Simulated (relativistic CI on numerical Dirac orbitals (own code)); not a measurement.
Method of calculation: Dirac-Coulomb-Breit CI, orbitals from a KLI potential per configuration, model QED (radiative potential, 1s self-energy scaled to tabulated hydrogen-like ionisation energies), unscaled Slater integrals (own radial code, finite nucleus).

The strongest absorption lines from the ground level of an ion, among the configurations computed and to levels below about 1150 eV (vacuum wavelength in Å, gf): 10.957 (0.00018), 11.309 (0.52), 13.045 (0.022), 13.058 (0.014), 13.282 (0.0031), 13.442 (0.68), 13.624 (0.13), 14.035 (0.00026).

(1) Which ion is it?
A. Mt LII
B. Db XLVI
C. Ts LVIII
D. Mt L

## Answers

(1) D. Mt L has 60 electrons and the ground level 4d¹⁰4f¹⁴ ¹S0; the strongest line goes to 4d¹⁰4f¹³5d ¹P°1. The pattern of lines fixes the number of electrons, and along that sequence the line energies rise steadily with the charge (about as its square where n changes within one kind of shell, about linearly where n is kept but much faster in heavy ions where fine structure, which grows about as Z⁴, sets the gap, and irregularly where shells cross), which fixes Z. Configurations outside the model, such as inner-shell arrays, can give stronger lines. At this charge energies of transitions that change n are usually good to better than 1 %, and those within a shell (Δn = 0) to a few per cent.

LS names give the leading component of a level, which can be under half, so a name can repeat, a term be missing and a line seem to break the LS rules.

Timing: the calculation behind this took 1.2 s of wall time on one thread (processor not recorded).
